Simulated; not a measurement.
Species: Sg III. Configuration: [Rn] 5f14 6d3 7s1. All-electron calculation, Dirac Kohn-Sham, BLYP, spin-unpolarised, spherical densities, point nucleus; open shells fill j = l - 1/2 first. Program: a radial shooting solver on a logarithmic mesh with Libxc functionals.

Normalised radial functions P(r) = r R(r) (large component), r in bohr:

r	6s1/2	5f7/2	7p1/2
0.0007603	0.1026	0.0000	0.0080
0.001047	0.1203	0.0000	0.0102
0.00143	0.1380	0.0000	0.0130
0.00197	0.1550	0.0000	0.0167
0.002713	0.1675	0.0000	0.0218
0.003706	0.1707	0.0000	0.0283
0.005104	0.1578	0.0000	0.0371
0.006973	0.1216	0.0001	0.0477
0.009602	0.0531	0.0003	0.0599
0.01312	-0.0439	0.0009	0.0708
0.01807	-0.1572	0.0027	0.0754
0.02468	-0.2372	0.0077	0.0649
0.03399	-0.2184	0.0217	0.0293
0.0468	-0.0459	0.0566	-0.0316
0.06394	0.2131	0.1308	-0.0899
0.08806	0.3409	0.2707	-0.0931
0.1203	0.0982	0.4635	-0.0027
0.1657	-0.3631	0.6293	0.1209
0.2263	-0.3925	0.5775	0.1103
0.3117	0.2527	0.1476	-0.0806
0.4258	0.6632	-0.5301	-0.1989
0.5864	0.0194	-1.0760	-0.0122
0.8075	-0.9553	-1.1380	0.2741
1.103	-1.1340	-0.8298	0.2619
1.519	-0.6482	-0.4411	-0.0980
2.076	-0.2061	-0.1770	-0.4991
2.858	-0.0322	-0.0484	-0.6553
3.905	-0.0023	-0.0085	-0.4975
5.377	0.0000	-0.0007	-0.2187
7.346	0.0000	0.0000	-0.0516
10.12	0.0000	0.0000	-0.0051

6s1/2: eigenvalue -107.66 eV, 5 radial nodes at r = 0.0115, 0.0496, 0.129, 0.280, 0.590 bohr, <r> = 1.08 bohr, 90 % of the charge inside 1.53 bohr. 5f7/2: eigenvalue -44.578 eV, 1 radial node at r = 0.335 bohr, <r> = 0.877 bohr, 90 % of the charge inside 1.36 bohr. 7p1/2 (empty): eigenvalue -15.444 eV, 5 radial nodes at r = 0.0401, 0.121, 0.277, 0.594, 1.41 bohr, <r> = 3.18 bohr, 90 % of the charge inside 4.57 bohr.

Time and hardware: the calculation behind this needed 0.34 s of wall time on one thread (processor not recorded).
